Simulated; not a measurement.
Basis-set extrapolation for `BSC(O)OC` (PBE0-D4/def2-TZVP geometry, frozen core, the Gaussian-basis code of the program). Multiplicity 1, RHF reference.

```json
{"": "HF", "def2-TZVPP": "-651.859989", "def2-QZVPP": "-651.883001"}
{"": "MP2 correlation", "def2-TZVPP": "-1.098905", "def2-QZVPP": "-1.181818"}
{"": "CCSD(T) correlation", "def2-TZVPP": "-1.194234", "def2-QZVPP": "not run"}
```

Energies in hartree. Use E(X) = E(∞) + A·exp(−7.88·√X) for Hartree–Fock and E(X) = E(∞) + B·X^(−2.97) for correlation, with X = 3 and 4, and add CCSD(T) minus MP2 of the smaller set to the MP2 limit.

**Question.** What is the CCSD(T) energy at the basis-set limit?

**Answer.** HF limit: -651.883001 + (-0.023012) × 0.13774 = -651.88617. MP2 limit: -1.181818 + (-0.082913) × 0.74074 = -1.24323. Higher-order term: -1.194234 − (-1.098905) = -0.09533. Total: -653.22473 hartree, 4.64 eV below CCSD(T)/def2-TZVPP.

Wall times of runs on this molecule (13 atoms): PBE0-D4/def2-TZVPP single point, 4 s; PBE0-D4/def2-TZVP relaxation, 30 s. They ran on one NVIDIA H100 GPU, with 2 threads of AMD EPYC 7R13. The hosts and some GPUs were shared with other jobs. The program was a development build.
